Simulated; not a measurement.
Species: HGeOCl, charge 0, singlet. HGeOCl (SMILES [Ge]([Cl])[OH]).
B3LYP-D3(BJ)/def2-TZVP minimum from the program:
```xyz
4

Ge    -0.0001    -0.3276     0.5761
Cl     0.4170     1.3896    -0.7441
O     -0.7556    -1.3648    -0.6804
H     -1.0425    -2.2222    -0.3422
```

Property: atomisation energy (electronic, to ground-state atoms), in kJ/mol. UHF or UKS for unpaired electrons; spin-orbit terms are left out. Cores are frozen in correlated methods (noble-gas shells, and filled d and f shells in the p block). No relativity. CBS(X,Y): correlation extrapolated as X^-3, Hartree-Fock from the larger set. A bracket is a step between two methods taken in the basis named. Double hybrids freeze cores in their MP2 part. For partners of very few electrons the exact lower level stands in for a higher one.

CCSD(T)/CBS(def2-TZVPP,def2-QZVPP) + [CCSDT(Q) - CCSD(T)]/def2-TZVPP gives 1296.4 kJ/mol.

**Question.** How far off this value is PBE/def2-TZVPD, in which direction, and how far these levels: B3LYP/def2-TZVPD, PBE0/def2-TZVPD, wB97M-V/def2-TZVPD, B2PLYP/def2-TZVPD, CCSD(T)/CBS(def2-TZVPP,def2-QZVPP)?

**Answer.** PBE gives 1325.5 kJ/mol, 29.1 kJ/mol above it. Differences of the others: B3LYP/def2-TZVPD -28.6; PBE0/def2-TZVPD -28.0; wB97M-V/def2-TZVPD -4.9; B2PLYP/def2-TZVPD -24.9; CCSD(T)/CBS(def2-TZVPP,def2-QZVPP) -1.2 kJ/mol.
